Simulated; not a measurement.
The numbers below are computed, except where a source is named.
Ru II, 43 electrons, occupied as [Ar] 3d10 4s2 4p5.5 4d7 5s0.5 (fractional occupations, a model configuration). Level of theory: scalar-relativistic Kohn-Sham, B86b exchange with PBE correlation, spin-polarised, spherical densities, finite nucleus; open shells are filled with parallel spins first (spin-orbit coupling, left out, can overturn this in heavy ions); Fermi nuclear charge, rms radius 4.4809 fm (a radial shooting solver on a logarithmic mesh with Libxc functionals).

Local quantities along the radius. ELF = 1/(1 + alpha^2) is the electron localisation function; alpha = (tau - tau_W)/tau_unif compares the Pauli kinetic energy density with that of the uniform gas (summed over spins); r v_xc is r times the local exchange-correlation potential of spin up (hartree bohr); -r V(r) is the screened charge that the Kohn-Sham potential of spin up presents (atomic units); s = |grad rho|/(2 (3 pi^2)^(1/3) rho^(4/3)) is the reduced gradient. tau is taken from the large components.

r (bohr),ELF,alpha,r v_xc,-r V(r),s
0.00239,0.999,0.02300,-0.1363,43.55,0.5385
0.002782,0.999,0.02380,-0.1491,43.46,0.5218
0.003213,0.999,0.02482,-0.1629,43.37,0.5096
0.003711,0.999,0.02617,-0.1785,43.27,0.5007
0.00432,0.999,0.02801,-0.1971,43.14,0.4946
0.004989,0.999,0.03028,-0.2167,43.00,0.4920
0.005808,0.999,0.03340,-0.2395,42.82,0.4924
0.006707,0.999,0.03727,-0.2631,42.64,0.4960
0.007808,0.998,0.04271,-0.2901,42.41,0.5032
0.009018,0.998,0.04965,-0.3173,42.16,0.5136
0.01041,0.997,0.05911,-0.3457,41.88,0.5276
0.01212,0.995,0.07316,-0.3766,41.53,0.5469
0.014,0.992,0.09238,-0.4059,41.16,0.5697
0.0163,0.985,0.1226,-0.4358,40.72,0.5988
0.01882,0.973,0.1662,-0.4622,40.25,0.6310
0.02192,0.946,0.2386,-0.4867,39.69,0.6685
0.02531,0.892,0.3478,-0.5059,39.09,0.7039
0.02923,0.788,0.5186,-0.5208,38.43,0.7313
0.03403,0.617,0.7879,-0.5324,37.65,0.7360
0.0393,0.446,1.114,-0.5403,36.83,0.6972
0.04575,0.332,1.417,-0.5481,35.86,0.5964
0.05284,0.312,1.486,-0.5666,34.87,0.4640
0.06151,0.380,1.277,-0.6184,33.74,0.3428
0.07104,0.513,0.9745,-0.6945,32.59,0.2885
0.08204,0.653,0.7297,-0.7734,31.35,0.2954
0.09551,0.745,0.5848,-0.8411,29.93,0.3478
0.1103,0.766,0.5521,-0.8818,28.49,0.4208
0.1284,0.710,0.6397,-0.8958,26.87,0.5040
0.1483,0.562,0.8835,-0.8846,25.26,0.5587
0.1726,0.369,1.307,-0.8595,23.48,0.5315
0.1994,0.292,1.558,-0.8539,21.74,0.3961
0.2303,0.362,1.328,-0.9314,20.01,0.2517
0.2681,0.552,0.9006,-1.061,18.20,0.2130
0.3096,0.707,0.6440,-1.161,16.48,0.2724
0.3604,0.774,0.5411,-1.207,14.70,0.3881
0.4162,0.754,0.5717,-1.181,13.09,0.5302
0.4845,0.611,0.7980,-1.090,11.51,0.6983
0.5596,0.346,1.375,-0.9765,10.10,0.7945
0.6462,0.188,2.080,-0.8704,8.760,0.6519
0.7523,0.263,1.673,-0.9443,7.566,0.3491
0.8689,0.536,0.9307,-1.097,6.559,0.2712
1.011,0.720,0.6230,-1.190,5.522,0.3604
1.168,0.739,0.5943,-1.214,4.624,0.4925
1.36,0.669,0.7032,-1.179,3.812,0.6452
1.571,0.546,0.9120,-1.108,3.190,0.7958
1.814,0.404,1.214,-1.020,2.708,0.9497
2.112,0.283,1.591,-0.9235,2.329,1.121
2.439,0.209,1.946,-0.8336,2.065,1.318
2.839,0.159,2.300,-0.7345,1.853,1.617
3.279,0.123,2.676,-0.6348,1.692,2.059
3.817,0.087,3.238,-0.5394,1.563,2.806
4.408,0.056,4.099,-0.4698,1.479,3.980
5.091,0.031,5.605,-0.4067,1.409,6.007
5.926,0.013,8.735,-0.3287,1.329,10.02
6.844,0.004,15.27,-0.2471,1.247,17.65
7.968,0.001,32.91,-0.1676,1.168,35.36

On this mesh the ELF has minima near r = 0.053, 0.20, 0.65 bohr, which separate the shells, and maxima near 0.11 (0.77), 0.36 (0.77), 1.2 (0.74).

Run time: the run behind this took 0.22 s on one thread (processor not recorded).
